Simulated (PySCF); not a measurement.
Can point charges reproduce the dipole moment of `C[O](C)->[Zn]([CH3])([CH3])<-[O](C)C` (ZnMe2(OMe2)2)?

Coordinates (PBE0-D3(BJ)/def2-SVP, Å) and charges (e) from the PBE0/pcSseg-1 (pcSseg-2 on Zn) density (PySCF):

```tsv
atom	x	y	z	Mulliken	IAO	Hirshfeld	ESP-fitted
Zn1	0.991	-0.022	0.671	+0.6301	+1.2411	+0.3648	+0.6399
C2	0.268	-0.028	2.517	-0.6526	-0.9959	-0.3012	-0.9087
H3	0.303	-1.037	2.966	+0.0960	+0.1191	+0.0015	+0.1621
H4	-0.787	0.299	2.560	+0.0874	+0.1116	-0.0009	+0.1467
H5	0.836	0.629	3.198	+0.1014	+0.1214	+0.0025	+0.1597
C6	2.416	-0.017	-0.708	-0.6536	-0.9965	-0.3015	-0.9019
H7	2.946	0.951	-0.744	+0.0972	+0.1201	+0.0019	+0.1610
H8	2.025	-0.200	-1.725	+0.0866	+0.1115	-0.0010	+0.1446
H9	3.191	-0.780	-0.524	+0.1003	+0.1204	+0.0023	+0.1556
O10	-0.505	1.487	-0.268	-0.5707	-0.4104	-0.0836	-0.0408
C11	-0.505	1.545	-1.670	-0.0414	-0.1968	-0.0341	-0.2851
C12	-0.494	2.743	0.356	-0.0476	-0.1982	-0.0310	-0.3425
H13	-0.516	0.510	-2.033	+0.1422	+0.1631	+0.0447	+0.1172
H14	0.400	2.050	-2.053	+0.1120	+0.1293	+0.0423	+0.1351
H15	-1.398	2.080	-2.042	+0.1034	+0.1216	+0.0389	+0.1131
H16	0.401	3.328	0.070	+0.1040	+0.1261	+0.0421	+0.1313
H17	-1.394	3.326	0.091	+0.1041	+0.1250	+0.0410	+0.1293
H18	-0.479	2.572	1.440	+0.1474	+0.1635	+0.0540	+0.1629
O19	-0.484	-1.474	-0.369	-0.5728	-0.4108	-0.0829	-0.0435
C20	-1.778	-1.524	0.172	-0.0394	-0.1970	-0.0333	-0.2546
C21	0.073	-2.729	-0.648	-0.0473	-0.1984	-0.0309	-0.3701
H22	-2.097	-0.487	0.334	+0.1424	+0.1637	+0.0455	+0.1079
H23	-1.790	-2.060	1.138	+0.1113	+0.1296	+0.0426	+0.1279
H24	-2.476	-2.024	-0.525	+0.1035	+0.1219	+0.0392	+0.1069
H25	0.155	-3.348	0.265	+0.1042	+0.1261	+0.0421	+0.1362
H26	-0.534	-3.277	-1.392	+0.1041	+0.1251	+0.0411	+0.1366
H27	1.078	-2.559	-1.057	+0.1479	+0.1639	+0.0539	+0.1731
```

Compute μ = Σ q r for each scheme (1 e·Å = 4.803 D) and compare with the dipole of the full density.

The full density gives (-3.05, 0.02, -2.06) D, 3.68 D in size; dipole vectors point from the negative to the positive end.

```csv
scheme,μx,μy,μz,size (D),share of the full size (%),angle to the full dipole (°)
Mulliken,-2.92,0.02,-1.98,3.53,96,0
IAO,-3.09,0.01,-2.10,3.74,102,0
Hirshfeld,-2.95,0.02,-1.97,3.55,97,0
ESP-fitted,-3.04,0.03,-2.06,3.67,100,0
```

Which set comes closest?

Length of the difference vector: ESP-fitted 0.01 D, IAO 0.06 D, Hirshfeld 0.13 D, Mulliken 0.15 D. Closest: ESP-fitted. ESP charges are fitted to the potential around the molecule, whose slowest-falling term is the dipole's. The schemes that divide the density aren't constrained to reproduce the dipole.

What is left for the Hirshfeld atoms' own dipoles?

The Hirshfeld atoms' densities add up to the full density, so μ = Σ q r + Σ (atomic dipoles). The atomic dipoles sum to (-3.05, 0.02, -2.06) − (-2.95, 0.02, -1.97) = (-0.10, 0.00, -0.09) D, 0.13 D in size.

With the origin at the mean of the coordinates, (-0.006, -0.002, 0.001) Å, which are the largest single terms, by size, of the Hirshfeld dipole along the direction of the full one?

C2 +2.37, C6 +2.33, Zn1 -2.10, H24 +0.44, H15 +0.43 D; all 27 atoms together +3.55 D. The single terms depend on the origin, their sum doesn't.

Give the size of the full dipole in other units.

3.68 D = 1.446 au = 0.765 e·Å = 12.26 × 10⁻³⁰ C·m.

Isolated species at its PBE0-D3(BJ)/def2-SVP geometry, gas phase.

The run behind these numbers computed NMR shieldings as well. Time: 55 s wall, 2.1 min CPU (with the writing of density and orbital grids); peak memory 2.3 GiB. Hardware: 2 threads of an Intel Xeon 6975P-C (shared host).
